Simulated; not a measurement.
Consider the formal exchange of groups at the In–C bond: `C#[C][InH2]` + `B[SiH2]CN` → `B[SiH2][CH2][InH2]` + `C#CN`.

Gas-phase electronic energies from the program, PBE0-D4/def2-TZVP geometries. CBS: MP2 limit from def2 TZ/QZ plus the TZ coupled-cluster correction, frozen cores. This one scheme is used for every species. Functionals use def2-TZVPP. B3LYP here is the variant with VWN-RPA as its local correlation; programs differ in this. def2 core potentials past Kr. For In outer-core shells are correlated without core-valence functions, which leaves a few kJ/mol of doubt a bond. One conformer a species, not always the lowest.

(1) Is it downhill or uphill in electronic energy at CCSD(T)/CBS, and by how much? (Estimate.)

(2) What do these levels give: r2SCAN-D4, PBE0-D4, ωB97M-V, B2PLYP, PBE0, B3LYP, HF/def2-TZVPP, SCS-MP2/def2-TZVPP, CCSD/def2-TZVPP, HF/def2-QZVPP, SCS-MP2/def2-QZVPP, HF/CBS(def2)? (An estimate is asked.)

Largest T1 diagnostic among the species: 0.015.

## Answers

(1) Computed: Nearly level: ΔE = -1.2 kJ/mol.

(2) The calculation gave: r2SCAN-D4 -11.5, PBE0-D4 -12.7, ωB97M-V -1.4, B2PLYP 3.4, PBE0 -9.5, B3LYP 1.3, HF/def2-TZVPP 22.6, SCS-MP2/def2-TZVPP 10.3, CCSD/def2-TZVPP 9.1, HF/def2-QZVPP 22.9, SCS-MP2/def2-QZVPP 6.1, HF/CBS(def2) 23.0 kJ/mol.

In def2-TZVPP, CCSD(T) changes the Hartree–Fock value by −15.4 kJ/mol (the triples alone add −1.9 kJ/mol) and MP2 changes it by −21.0 kJ/mol. The D4 term adds −6.0 kJ/mol with B3LYP and −3.2 kJ/mol with PBE0; it sums over pairs of atoms, weighted by their polarisabilities, and B3LYP, whose exchange is more repulsive, gets the larger term.

Wall-clock times of runs on species here (6 to 12 atoms): PBE0-D4/def2-TZVPP single point (4 runs), 0.6 to 4.1 s each on 2 to 4 threads; wB97M-V/def2-TZVPP single point (4 runs), 1.9 to 18 s each on 2 to 4 threads; PBE0-D4/def2-TZVP relaxation (4 runs), 4.1 s to 1.7 min each on 2 to 4 threads; CCSD(T)/def2-QZVPP single point, 2.9 min on 2 threads. They ran on AMD EPYC 7B13 or Arm Neoverse V1 (where recorded). Some hosts were shared with other jobs. The program was a development build.
